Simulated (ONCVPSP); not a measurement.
Th (Z = 90): ONCV pseudisation with LDA (Perdew-Wang 92), scalar-relativistic reference atom.

Input for ONCVPSP 4.0.1:

```
# ATOM AND REFERENCE CONFIGURATION
# atsym  z   nc   nv     iexc    psfile
  Th 90.00   14    3  -001012      upf
#
#   n    l    f
    1    0    2.00
    2    0    2.00
    2    1    6.00
    3    0    2.00
    3    1    6.00
    3    2   10.00
    4    0    2.00
    4    1    6.00
    4    2   10.00
    4    3   14.00
    5    0    2.00
    5    1    6.00
    5    2   10.00
    6    0    2.00
    6    1    6.00
    6    2    2.50
    7    0    1.50
#
# PSEUDOPOTENTIAL AND OPTIMIZATION
# lmax
    3
#
#   l,   rc,      ep,       ncon, nbas, qcut
    0    3.05    0.00    3    6    1.90
    1    1.80    0.00    3    7    5.50
    2    4.00    0.00    4    9    3.90
    3    3.10    0.02    3    7    3.40
#
# LOCAL POTENTIAL
# lloc, lpopt,  rc(5),   dvloc0
    4    4    1.70    2.00
#
# VANDERBILT-KLEINMAN-BYLANDER PROJECTORs
# l, nproj, debl
    0    3    0.50
    1    1    1.50
    2    1    3.10
    3    1    0.80
#
# MODEL CORE CHARGE
# icmod, fcfact, rcfact
    3    2.25    1.45
#
# LOG DERIVATIVE ANALYSIS
# epsh1, epsh2, depsh
   -2.00    5.00    0.02
#
# OUTPUT GRID
# rlmax, drl
    6.00    0.01
#
# TEST CONFIGURATIONS
# ncnf
    4
# nvcnf
#   n    l    f
    3
    6    1    6.00
    6    2    2.00
    7    0    2.00
#
    3
    6    1    6.00
    6    2    2.00
    7    0    1.00
#
    3
    6    1    6.00
    6    2    2.00
    7    0    0.00
#
    4
    6    1    6.00
    6    2    2.00
    7    0    0.00
    5    3    1.00
#
```

Command:

```bash
oncvpsp.x < Th.dat > Th.out
```

Resulting log (shortened: citation, most of the input echo, consistency checks and plot data are left out):

```
[... start of the log left out ...]
    4    2   10.00    -2.4470111E+01
    4    3   14.00    -1.2097112E+01
    5    0    2.00    -1.0393485E+01
    5    1    6.00    -6.9826877E+00
    5    2   10.00    -3.3233414E+00
    6    0    2.00    -1.6776226E+00
    6    1    6.00    -8.4548478E-01
    6    2    2.50    -1.0726600E-01
    7    0    1.50    -1.6113138E-01

Reference configufation results
  iterations    22
  all-electron total energy (Ha)   -2.64342296D+04

Begin loop to  construct optimized pseudo wave functions
and semi-local pseudopoentials for all angular momenta

   Wellstate for l =  0  n =  8
     eigenvalue =   0.3389
     asymptotic potential =   0.8389
     half-point radius =  6.8954

   Wellstate for l =  0  n =  9
     eigenvalue =   0.8389
     asymptotic potential =   1.3389
     half-point radius =  7.3333

Calculating optimized projector #   1

 for l=   0

    Fraction of norm inside rc  0.223252
    Optimizing pswf for qcut=   1.90 a_B^-1,  ecut=   1.81 Ha
    Residual kinetic energy error=  5.51D-04 Ha
 ERROR pspot:  first pseudo wave function has node,          program will stop
 ERROR pspot: try changing psp parameters for this l
```

The run stopped because the optimised pseudo-wave of the first projector has a node, so the radial equation cannot be inverted for a potential.

The run took about 0.51 s on one core of a shared server CPU.
